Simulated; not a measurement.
Values are calculated unless marked as measured or tabulated.
Neutral rutherfordium, configuration [Rn] 5f14 6d2 7s2 (the NIST ground configuration). Code: a radial shooting solver on a logarithmic mesh with Libxc functionals. Model: scalar-relativistic Kohn-Sham, BLYP, spin-polarised, spherical densities, point nucleus; open shells are filled with parallel spins first (spin-orbit coupling, left out, can overturn this in heavy ions).

Local quantities along the radius. ELF = 1/(1 + alpha^2) is the electron localisation function; alpha = (tau - tau_W)/tau_unif compares the Pauli kinetic energy density with that of the uniform gas (summed over spins). tau is taken from the large components.

```
   r/bohr * ELF (the largest magnitude, 1, reaches the edge; | marks zero)
 0.001122 |                                                      *
 0.001571 |                                                      *
 0.002198 |                                                      *
 0.003051 |                                                      *
  0.00427 |                                                     *
 0.005975 |                                                    *
 0.008361 |                                             *
   0.0117 |                          *
  0.01637 |                 *
  0.02291 |                             *
  0.03206 |                                        *
  0.04486 |                                 *
  0.06277 |                  *
  0.08784 |                                 *
   0.1219 |                                  *
   0.1706 |                 *
   0.2388 |                                    *
   0.3341 |                            *
   0.4676 |                   *
   0.6543 |                                  *
   0.9156 |                         *
    1.281 |                          *
    1.793 |                    *
    2.509 |             *
    3.483 |                      *
    4.873 |               *
    6.819 | *
    9.543 *
    13.35 *
```

On this mesh the ELF has minima near r = 0.016, 0.063, 0.17, 0.40, 2.5 bohr, which separate the shells, and maxima near 0.032 (0.75), 0.10 (0.70), 0.28 (0.70), 0.65 (0.64), 1.3 (0.50), 4.1 (0.43).

Time and hardware: the calculation behind this took 0.61 s of wall time on one thread (processor not recorded).
